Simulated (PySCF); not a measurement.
C2H7BO2S (SMILES COB(S)OC), singlet, geometry from GFN2-xTB; PySCF with M062X/6-31G, ddCOSMO(methanol).

Input for PySCF:
```python
from pyscf import gto, scf, dft, solvent

mol = gto.M(
    atom='''
B     0.04893031    0.12657355    0.00518969
O     0.41382625    1.34580804   -0.43672345
C     0.23389499    1.78225074   -1.76985473
H    -0.55996277    2.53167571   -1.78859000
H     1.16962825    2.23406818   -2.10203084
H    -0.03279309    0.95030325   -2.42145500
O    -0.51835813   -0.78335210   -0.80592161
C    -0.90888969   -2.08506391   -0.43401393
H    -0.88186704   -2.21802842    0.64983909
H    -1.92396504   -2.24983714   -0.79902919
H    -0.23243105   -2.80346404   -0.90239409
S     0.38784550   -0.17401170    1.78089644
H     0.89743449    1.02383345    2.00774076
''',
    basis='6-31g',
    verbose=4,
)

mf = dft.RKS(mol)
mf.xc = 'm062x'
mf = mf.ddCOSMO()
mf.with_solvent.eps = 32.613
mf.kernel()
```

What the program printed (banner, timings and long lists left out):

```
PySCF version 2.14.0

[INPUT] verbose = 4
[INPUT] num. atoms = 13
[INPUT] num. electrons = 56
[INPUT] charge = 0
[INPUT] spin (= nelec alpha-beta = 2S) = 0
[INPUT] symmetry False subgroup None
[INPUT] Mole.unit = angstrom
[INPUT] Symbol           X                Y                Z      unit          X                Y                Z       unit  Magmom
[INPUT]  1 B      0.048930310000   0.126573550000   0.005189690000 AA    0.092464885090   0.239189344114   0.009807092771 Bohr   0.0
[INPUT]  2 O      0.413826250000   1.345808040000  -0.436723450000 AA    0.782018275656   2.543208611838  -0.825287712675 Bohr   0.0
[INPUT]  3 C      0.233894990000   1.782250740000  -1.769854730000 AA    0.441997473008   3.367965783903  -3.344540719966 Bohr   0.0
[INPUT]  4 H     -0.559962770000   2.531675710000  -1.788590000000 AA   -1.058176275253   4.784173728114  -3.379945249136 Bohr   0.0
[INPUT]  5 H      1.169628250000   2.234068180000  -2.102030840000 AA    2.210277060054   4.221777003806  -3.972262592989 Bohr   0.0
[INPUT]  6 H     -0.032793090000   0.950303250000  -2.421455000000 AA   -0.061969958878   1.795812877784  -4.575886772959 Bohr   0.0
[INPUT]  7 O     -0.518358130000  -0.783352100000  -0.805921610000 AA   -0.979554900142  -1.480320928103  -1.522971120769 Bohr   0.0
[INPUT]  8 C     -0.908889690000  -2.085063910000  -0.434013930000 AA   -1.717552591541  -3.940199742115  -0.820167461946 Bohr   0.0
[INPUT]  9 H     -0.881867040000  -2.218028420000   0.649839090000 AA   -1.666487183881  -4.191466250302   1.228017905137 Bohr   0.0
[INPUT] 10 H     -1.923965040000  -2.249837140000  -0.799029190000 AA   -3.635766998838  -4.251576019475  -1.509946334633 Bohr   0.0
[INPUT] 11 H     -0.232431050000  -2.803464040000  -0.902394090000 AA   -0.439231027345  -5.297779235667  -1.705277686526 Bohr   0.0
[INPUT] 12 S      0.387845500000  -0.174011700000   1.780896440000 AA    0.732921773645  -0.328834455470   3.365406527813 Bohr   0.0
[INPUT] 13 H      0.897434490000   1.023833450000   2.007740760000 AA    1.695905400839   1.934764817669   3.794080165526 Bohr   0.0

nuclear repulsion = 291.084914180747
number of shells = 46
number of NR pGTOs = 184
number of NR cGTOs = 72
basis = 6-31g
ecp = {}

******** <class 'pyscf.solvent._attach_solvent.ddCOSMORKS'> ********
method = ddCOSMORKS
initial guess = minao
damping factor = 0
level_shift factor = 0
DIIS = <class 'pyscf.scf.diis.CDIIS'>
diis_start_cycle = 1
diis_space = 8
diis_damp = 0
SCF conv_tol = 1e-09
SCF conv_tol_grad = None
SCF max_cycles = 50
direct_scf = True
direct_scf_tol = 1e-13
XC library pyscf.dft.libxc version 7.1.2
    S. Lehtola, C. Steigemann, M. J. T. Oliveira, and M. A. L. Marques,  SoftwareX 7, 1–5 (2018)
XC functionals = m062x
    Y. Zhao and D. G. Truhlar,  Theor. Chem. Acc. 120, 215 (2008)
    Y. Zhao and D. G. Truhlar,  Theor. Chem. Acc. 120, 215 (2008)
radial grids:
    Treutler-Ahlrichs [JCP 102, 346 (1995); DOI:10.1063/1.469408] (M4) radial grids

becke partition: Becke, JCP 88, 2547 (1988); DOI:10.1063/1.454033
pruning grids: <function nwchem_prune>
grids dens level: 3
symmetrized grids: False
atomic radii adjust function: <function treutler_atomic_radii_adjust>
small_rho_cutoff = 0
******** <class 'pyscf.solvent.ddcosmo.ddCOSMO'> ********
lebedev_order = 17 (110 grids per sphere)
lmax = 6
eta = 0.1
eps = 32.613
frozen = False
equilibrium_solvation = False
radial grids:
    Treutler-Ahlrichs [JCP 102, 346 (1995); DOI:10.1063/1.469408] (M4) radial grids

becke partition: Becke, JCP 88, 2547 (1988); DOI:10.1063/1.454033
pruning grids: <function nwchem_prune>
grids dens level: 3
symmetrized grids: False
atomic radii adjust function: <function treutler_atomic_radii_adjust>
Set gradient conv threshold to 3.16228e-05
Initial guess from minao.
tot grids = 157984
tot grids = 157982
ddCOSMO E_diel = -0.000221857105316329
Solvent Energy = -0.000221857105316329
init E= -654.703384653483
  HOMO = -0.313182555514608  LUMO = 0.0361251052792426  gap/eV = 9.50515
ddCOSMO E_diel = -0.00901883714012261
Solvent Energy = -0.00901883714012261
cycle= 1 E= -653.673511870837  delta_E= 1.03  |g|= 0.651  |ddm|= 3.27
  HOMO = -0.281712114236008  LUMO = 0.0880659389235847  gap/eV = 10.06217
ddCOSMO E_diel = -0.00557129097486941
Solvent Energy = -0.00557129097486941
cycle= 2 E= -653.66708572078  delta_E= 0.00643  |g|= 0.741  |ddm|= 1.03
  HOMO = -0.314464770549661  LUMO = 0.0882786144570856  gap/eV = 10.95921
ddCOSMO E_diel = -0.00650789282339546
Solvent Energy = -0.00650789282339546
cycle= 3 E= -653.765720242503  delta_E= -0.0986  |g|= 0.0381  |ddm|= 0.519
  HOMO = -0.322568377310753  LUMO = 0.0879793178476151  gap/eV = 11.17157
ddCOSMO E_diel = -0.0066872176958815
Solvent Energy = -0.0066872176958815
cycle= 4 E= -653.766083679922  delta_E= -0.000363  |g|= 0.0181  |ddm|= 0.0777
  HOMO = -0.318565623558664  LUMO = 0.0898481752092373  gap/eV = 11.11351
ddCOSMO E_diel = -0.00662932373858693
Solvent Energy = -0.00662932373858693
cycle= 5 E= -653.766195050723  delta_E= -0.000111  |g|= 0.00174  |ddm|= 0.031
  HOMO = -0.318847631021987  LUMO = 0.0895467568011403  gap/eV = 11.11298
ddCOSMO E_diel = -0.00664003515312849
Solvent Energy = -0.00664003515312849
cycle= 6 E= -653.766196392165  delta_E= -1.34e-06  |g|= 0.000741  |ddm|= 0.00408
  HOMO = -0.318858777289943  LUMO = 0.0895457719521791  gap/eV = 11.11325
ddCOSMO E_diel = -0.0066410726409209
Solvent Energy = -0.0066410726409209
cycle= 7 E= -653.766196502953  delta_E= -1.11e-07  |g|= 0.000331  |ddm|= 0.000879
  HOMO = -0.318853012040791  LUMO = 0.0895585071441281  gap/eV = 11.11344
ddCOSMO E_diel = -0.00664240402789169
Solvent Energy = -0.00664240402789169
cycle= 8 E= -653.766196528008  delta_E= -2.51e-08  |g|= 6.49e-05  |ddm|= 0.000387
  HOMO = -0.318845589561275  LUMO = 0.0895626003907795  gap/eV = 11.11335
ddCOSMO E_diel = -0.0066424912602887
Solvent Energy = -0.0066424912602887
cycle= 9 E= -653.766196529311  delta_E= -1.3e-09  |g|= 1.83e-05  |ddm|= 9.08e-05
  HOMO = -0.318845522269882  LUMO = 0.0895621396640165  gap/eV = 11.11334
ddCOSMO E_diel = -0.00664257368008235
Solvent Energy = -0.00664257368008235
cycle= 10 E= -653.766196529423  delta_E= -1.12e-10  |g|= 3.27e-06  |ddm|= 2.72e-05
  HOMO = -0.318846109341188  LUMO = 0.0895618029347678  gap/eV = 11.11335
ddCOSMO E_diel = -0.00664259241556399
Solvent Energy = -0.00664259241556399
Extra cycle  E= -653.766196529424  delta_E= -9.09e-13  |g|= 2.09e-06  |ddm|= 8.34e-06
converged SCF energy = -653.766196529424
```
